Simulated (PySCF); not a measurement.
Screening by computed properties: pick the candidate that meets the target.

Species are written as SMILES; each is one conformer at its optimised geometry, gas phase, non-relativistic unless stated. Electronic properties by PySCF.

The conformers computed, where there is a choice (atom-mapped SMILES and torsion angles):
- `[CH3:1][O:2][CH2:3][c:4]1[n:5][cH:6][n:7][o:8]1`: C1–O2–C3–C4 73°, O2–C3–C4–N5 -60°
- `[CH2:1]=[C:2]([NH:3][CH:4]=[O:5])[C:6]([NH2:7])=[O:8]`: C1–C2–N3–C4 0°, C2–N3–C4–O5 0°, C1–C2–C6–N7 0°, H–N7–C6–C2 180°, H–N7–C6–C2 0°
- `[H]/[N:3]=[C:2](/[CH3:1])[CH2:4][NH:5][CH:6]=[O:7]`: C1–C2–C4–N5 166°, C2–C4–N5–C6 114°, C4–N5–C6–O7 2°
- `[N:1]#[C:2][CH2:3]/[C:4]([F:5])=[CH:6]/[CH:7]=[O:8]`: C2–C3–C4–F5 84°, C4–C6–C7–O8 179°
- `[CH2:1]=[C:2]([Cl:3])/[CH:4]=[CH:5]\[CH:6]=[CH:7]\[F:8]`: C1–C2–C4–C5 180°, C4–C5–C6–C7 180°

The conformers of `F[C@@H]1C(Cl)=C[C@H]2C[C@@H]12` aren't listed.

Question: Wanted: HOMO–LUMO gap above 7.2 eV (PBE0/def2-SVPD) and lowest singlet excitation above 5.6 eV (TDDFT PBE0/def2-SVPD), at GFN2-xTB geometries. Which candidate meets both?
A. `[H]/N=C(/C)CNC=O`
B. `C=C(NC=O)C(N)=O`
C. `COCc1ncno1`
D. `ClC1=C[C@H]2C[C@H]2[C@@H]1F`
E. `N#CC/C(F)=C/C=O`
F. `FC(F)(F)[SiH3]`

Answer: F. Computed values:
```
                    species  HOMO–LUMO gap  lowest singlet excitation
            N#CC/C(F)=C/C=O        5.55 eV                    3.57 eV
            C=C(NC=O)C(N)=O        5.69 eV                    4.79 eV
ClC1=C[C@H]2C[C@H]2[C@@H]1F        6.55 eV                    5.80 eV
                 COCc1ncno1        6.98 eV                    5.67 eV
           [H]/N=C(/C)CNC=O        7.43 eV                    5.44 eV
             FC(F)(F)[SiH3]        9.51 eV                    8.47 eV
```

Question: Wanted: lowest triplet excitation (Tamm–Dancoff) between 4 eV and 6 eV (TDA PBE0/def2-SVPD) and HOMO energy below -7 eV (PBE0/def2-SVPD), at GFN2-xTB geometries. Which candidate meets both?
A. `C=C(NC=O)C(N)=O`
B. `O=C1OC[C@H](F)O1`
C. `C=C(Cl)/C=C\C=C\F`
D. `COCc1ncno1`
E. `[SiH3]C(F)(F)F`

Answer: D. Computed values:
```csv
species,lowest triplet excitation (Tamm–Dancoff),HOMO energy
C=C(Cl)/C=C\C=C\F,2.45 eV,-6.49 eV
C=C(NC=O)C(N)=O,3.28 eV,-7.22 eV
COCc1ncno1,4.59 eV,-8.02 eV
O=C1OC[C@H](F)O1,6.66 eV,-9.27 eV
[SiH3]C(F)(F)F,7.53 eV,-9.67 eV
```

Question: Wanted: electronic spatial extent ⟨r²⟩ about the centre of nuclear charge between 940 bohr² and 1100 bohr² (PBE0/def2-SVPD) and smallest rotational constant below 1.1 GHz (GFN2-xTB), at GFN2-xTB geometries. Which candidate meets both?
A. `C=C(Cl)/C=C\C=C\F`
B. `[H]/N=C(\CNC=O)C`
C. `N#CC/C(F)=C/C=O`
D. `O=C1OC[C@H](F)O1`
E. `FC(F)(F)[SiH3]`
F. `C=C(NC=O)C(N)=O`
G. `COCc1ncno1`

Answer: F. Computed values:
```csv
species,electronic spatial extent ⟨r²⟩ about the centre of nuclear charge,smallest rotational constant
FC(F)(F)[SiH3],494 bohr²,2.892 GHz
O=C1OC[C@H](F)O1,614 bohr²,1.901 GHz
[H]/N=C(\CNC=O)C,920 bohr²,1.346 GHz
COCc1ncno1,963 bohr²,1.203 GHz
C=C(NC=O)C(N)=O,1052 bohr²,1.038 GHz
N#CC/C(F)=C/C=O,1180 bohr²,0.928 GHz
C=C(Cl)/C=C\C=C\F,1563 bohr²,0.657 GHz
```

Question: Wanted: static isotropic polarisability above 70 au (PBE0/def2-SVPD) and dipole moment below 3 D (PBE0/def2-SVPD), at GFN2-xTB geometries. Which candidate meets both?
A. `FC(F)(F)[SiH3]`
B. `C=C(NC=O)C(N)=O`
C. `C=C(Cl)/C=C\C=C\F`
D. `COCC1=NC=NO1`

Answer: C. Computed values:
```
          species  static isotropic polarisability  dipole moment
   FC(F)(F)[SiH3]                          43.4 au         2.67 D
     COCC1=NC=NO1                          65.7 au         1.97 D
  C=C(NC=O)C(N)=O                          72.5 au         3.63 D
C=C(Cl)/C=C\C=C\F                         101.8 au         2.50 D
```

Cost: 8 timed runs behind this (TDDFT PBE0/def2-SVPD; inputs of 8 to 15 atoms) needed 6.9 to 69 s of wall time each (median 42 s), on one thread of various AMD EPYC, Arm Neoverse and Intel Xeon processors (where recorded). Some hosts were shared with other jobs.
